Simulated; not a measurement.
Dispersion coefficients C6 (hartree bohr^6) between ground-configuration atoms and ions, from the Casimir-Polder integral (3/pi) of alpha_A(iw) alpha_B(iw). Method: non-relativistic Kohn-Sham, LDA (Slater exchange, Perdew-Wang correlation), spin-polarised, spherical densities, point nucleus; open shells are filled with parallel spins first (spin-orbit coupling, left out, can overturn this in heavy ions); computed with a radial shooting solver on a logarithmic mesh with Libxc functionals. Response by self-consistent Sternheimer equations with the Hartree and adiabatic LDA kernel. For heavy and open-shell atoms this level of theory can miss by tens of per cent.

C6      Er     Te     Co    Bk+    Kr+    Ne+    Se+
Er    2712
Te   974.2  451.9
Co    1037  429.3  430.0
Bk+   1699  639.3  663.4   1077
Kr+  315.3  167.3  148.8  216.6  68.14
Ne+  46.23  27.08  22.86  33.66  12.10  2.478
Se+  388.9  197.1  179.4  262.2  77.37  13.19  89.16

Static polarisabilities (bohr^3): Er ([Xe] 4f12 6s2) 176.3, Te ([Kr] 4d10 5s2 5p4) 40.81, Co ([Ar] 3d7 4s2) 51.55, Bk+ ([Rn] 5f9 7s1) 107.9, Kr+ ([Ar] 3d10 4s2 4p5) 11.00, Ne+ ([He] 2s2 2p5) 1.408, Se+ ([Ar] 3d10 4s2 4p3) 14.40. The combination rule 2 Ca Cb / ((alpha_b/alpha_a) Ca + (alpha_a/alpha_b) Cb) gives 20.80 for Ne+-Co, against 22.86 from the integral.

Run times: 7 timed runs behind this took 0.35 to 3.2 s of wall time each (median 1.2 s), on one thread (processor not recorded).
